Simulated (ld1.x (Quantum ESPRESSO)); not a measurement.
Pseudopotential generation for Tl (Z = 81): PAW, PW91, fully relativistic.

thallium (Tl), PAW, made with ld1.x (Quantum ESPRESSO) 7.5 (PW91, fully relativistic). Core [Xe], reference 4f14 5d10 6s2 6p0 (charge +1). Waves: 6s (bound): rcut 1.75, rcutus 2.10 bohr; 6s channel at 3.2 Ry: rcut 1.75, rcutus 2.10 bohr; 6p (bound, empty): rcut 1.15, rcutus 1.25 bohr; 6p channel at 0.25 Ry: rcut 1.15, rcutus 1.25 bohr; 5d (bound): rcut 0.85, rcutus 1.20 bohr; 5d channel at 2.35 Ry: rcut 0.85, rcutus 1.20 bohr; 4f (bound): rcut 0.40, rcutus 0.50 bohr; 4f channel at -7.4 Ry: rcut 0.40, rcutus 0.50 bohr. Local part: all-electron potential smoothed inside 1.45 bohr (lloc = -1). Core correction: Bessel-smoothed model core, default radius (core density twice the valence density). Augmentation charge: BESSEL, radius 0.30 bohr.

Open shells are filled in proportion to 2j + 1 (rel_dist='average').

All-electron outer shells of the reference configuration (PW91, scalar-relativistic, ld1.x):

```json
{"shell": "5s", "level (eV)": "-138.40", "outermost node (bohr)": "0.46", "outermost maximum (bohr)": "0.80"}
{"shell": "4f", "level (eV)": "-121.43", "outermost node (bohr)": "–", "outermost maximum (bohr)": "0.36"}
{"shell": "5p", "level (eV)": "-83.47", "outermost node (bohr)": "0.50", "outermost maximum (bohr)": "0.91"}
{"shell": "5d", "level (eV)": "-22.82", "outermost node (bohr)": "0.53", "outermost maximum (bohr)": "1.11"}
{"shell": "6s", "level (eV)": "-16.40", "outermost node (bohr)": "1.04", "outermost maximum (bohr)": "2.05"}
{"shell": "6p", "level (eV)": "-8.28", "outermost node (bohr)": "1.22", "outermost maximum (bohr)": "2.70"}
```

Question: Does this generation succeed?

Answer: No. ld1.x (Quantum ESPRESSO) 7.5 stopped with "compute_chi: chi too large beyond r_c": the function χ = (ε − T − V_loc)φ does not vanish beyond the cutoff radius.

The calculation behind this lasted 0.17 s of wall time on one thread (processor not recorded).
